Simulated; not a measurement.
Reactions of CH₆OSeSi (`OC[SiH2][SeH]`).

Isolated molecules relaxed with PBE0-D4/def2-TZVP; ΔE leaves out vibrations. CBS: MP2 limit from def2 TZ/QZ plus the TZ coupled-cluster correction, frozen cores. This one scheme is used for every species. Functionals use def2-TZVPP. For Se outer-core shells are correlated without core-valence functions, which leaves a few kJ/mol of doubt a bond. Scalar relativity is left out up to krypton. Each species was taken in one conformer, which may not be the lowest.

```csv
reaction,CCSD(T)/CBS(def2) (eV)
`OC[SiH2][SeH]` + `O[SiH3]` → `OC[SiH2]O[SiH3]` + H₂Se,?
`OC[SiH2][SeH]` + NH₃ → `N[SiH2][SeH]` + CH₃OH,-0.72
`OC[SiH2][SeH]` + NH₃ → `N[SiH2]CO` + H₂Se,0.14
`OC[SiH2][SeH]` + `C[SiH3]` → `[SiH3]C[SiH2][SeH]` + CH₃OH,-0.26
`OC[SiH2][SeH]` + `C[SiH2]O` → `C[SiH2]OCO` + `[SiH3][SeH]`,?
`OC[SiH2][SeH]` + `C=N` → `C=NCO` + `[SiH3][SeH]`,0.15
```

(1) Fill in the missing values. (Best estimate.)

Largest T1 diagnostic: 0.012, for `C=N`.

Results:

(1) Computed: `OC[SiH2][SeH]` + `O[SiH3]` → `OC[SiH2]O[SiH3]` + H₂Se: -0.53 eV; `OC[SiH2][SeH]` + `C[SiH2]O` → `C[SiH2]OCO` + `[SiH3][SeH]`: +0.31 eV.

Wall-clock times of runs on species here (3 to 13 atoms): PBE0-D4/def2-TZVPP single point (15 runs), 0.46 to 4.1 s each; CCSD(T)/def2-TZVPP single point (15 runs), 1.4 s to 7.9 min each. They ran on 2 to 4 threads of various AMD EPYC, Arm Neoverse and Intel Xeon processors (where recorded). Some hosts were shared, so the times are rough. The program was a development build.
